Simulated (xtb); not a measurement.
Intended: Cl₂Mg, charge +1, doublet, at a GFN2-xTB geometry (such geometries of metal compounds can be far from the true shape) (a state made from the parent by changing its charge; the spin is typed, not shown lowest), atoms displaced at random by about 0.06 Å a coordinate, xtb with GFN2-xTB.

xtb was given this input:
```
$ xtb mol.xyz --gfn 2 --chrg 1 --uhf 1 --opt --cycles 2 --json

# file mol.xyz
3

Mg     0.03073754     0.06587789     0.06198461
Cl    -0.01026831    -0.03106404    -2.19972798
Cl     0.01047706     0.10888463     2.14022118
```

Output, abridged:

```
                  HL-Gap            0.1082749 Eh            2.9463 eV
             Fermi-level           -0.6311784 Eh          -17.1752 eV

     #   Z          covCN         q      C6AA      α(0)
     1  12 Mg       1.464     0.536   120.086    26.945
     2  17 Cl       0.732     0.232    92.260    14.692
     3  17 Cl       0.732     0.232    92.260    14.692

 Mol. C6AA /au·bohr⁶  :        862.051299
 Mol. C8AA /au·bohr⁸  :      48942.163902
 Mol. α(0) /au        :         56.328445

Wiberg/Mayer (AO) data.
largest (>0.10) Wiberg bond orders for each atom

 ---------------------------------------------------------------------------
     #   Z sym  total        # sym  WBO       # sym  WBO       # sym  WBO
 ---------------------------------------------------------------------------
     1  12 Mg   2.087 --     3 Cl   1.044     2 Cl   1.043
     2  17 Cl   1.312 --     1 Mg   1.043     3 Cl   0.269
     3  17 Cl   1.312 --     1 Mg   1.044     2 Cl   0.269
 ---------------------------------------------------------------------------

Topologies differ in total number of bonds
Writing topology from bond orders to xtbtopo.mol

molecular dipole:
                 x           y           z       tot (Debye)
 q only:        0.026       0.096       0.001
   full:        0.031       0.099       0.001       0.264
molecular quadrupole (traceless):
                xx          xy          yy          xz          yz          zz
 q only:       -3.884       0.006      -3.859       0.052       0.373       7.743
  q+dip:       -5.584       0.008      -5.554       0.075       0.536      11.138
   full:       -4.006       0.007      -3.981       0.054       0.384       7.987

optimized geometry written to: xtbopt.xyz

           -------------------------------------------------
          | TOTAL ENERGY               -9.197117703053 Eh   |
          | GRADIENT NORM               0.001494074754 Eh/α |
          | HOMO-LUMO GAP               2.946308801495 eV   |
           -------------------------------------------------

normal termination of xtb
```

Why isn't this the intended calculation, and what should change?

--cycles 2 stops the optimiser early. The run doesn't converge: `*** FAILED TO CONVERGE GEOMETRY OPTIMIZATION IN 2 ITERATIONS ***`. Mend: leave the default.
```diff
-$ xtb mol.xyz --gfn 2 --chrg 1 --uhf 1 --opt --cycles 2 --json
+$ xtb mol.xyz --gfn 2 --chrg 1 --uhf 1 --opt --json
```
The mended run converges to -9.19713 Eh.
